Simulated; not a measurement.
Program: an electronic-structure code. Geometries: PBE0-D4/def2-TZVP. ΔE: electronic, gas phase. CBS: MP2 limit from def2 TZ/QZ plus the TZ coupled-cluster correction, frozen cores. def2 core potentials past Kr. For Br, Sn outer-core shells are correlated without core-valence functions, which leaves a few kJ/mol of doubt a bond. Scalar relativity is left out up to krypton. One conformer a species, not always the lowest. Close contacts that the SMILES don't draw, and that count in the energies: Br···B 2.66 Å in `B[SiH](F)Br`.

Reaction (redistribution): `B[SiH](F)Br` + `[BH2][SnH2][OH]` → `B[SiH](B)F` + `[OH][SnH2][Br]`

| species | CCSD(T)/CBS(def2) energy (Eh) |
| --- | --- |
| `B[SiH](F)Br` | -2988.86057 |
| `[BH2][SnH2][OH]` | -316.96213 |
| `B[SiH](B)F` | -441.44960 |
| `[OH][SnH2][Br]` | -2864.37583 |

(1) Work out ΔE.

Largest T1 diagnostic among the species: 0.014.

Answers

(1) ΔE = (-441.44960) + (-2864.37583) − (-2988.86057) − (-316.96213) = -0.00273 Eh = -0.07 eV.

In def2-TZVPP, CCSD(T) changes the Hartree–Fock value by +0.33 eV (the triples alone add +0.04 eV) and MP2 changes it by +0.41 eV. Leaving LDA and LC-ωPBE aside and taking each functional with its dispersion term where it has one, the values, not all of them listed here, spread over 0.15 eV, from BHLYP-D4 to PBE-D4. LDA lies +0.13 eV from PBE without D4. At CCSD(T), def2-SVP lies −0.11 eV from the extrapolated value and def2-TZVPP +0.04 eV.

Wall-clock times of runs on species here (6 to 9 atoms): PBE-D4/def2-TZVPP single point (4 runs), 2 to 15 s each; PBE0-D4/def2-TZVPP single point (4 runs), 1.8 to 19 s each; PBE0-D4/def2-TZVP relaxation (4 runs), 23 s to 2.3 min each; PBE0-D4/def2-TZVP vibrational analysis (4 runs), 72 s to 7 min each. They ran on 2 threads of various Arm Neoverse and Intel Xeon processors (where recorded). Some hosts were shared with other jobs. The program was a development build.
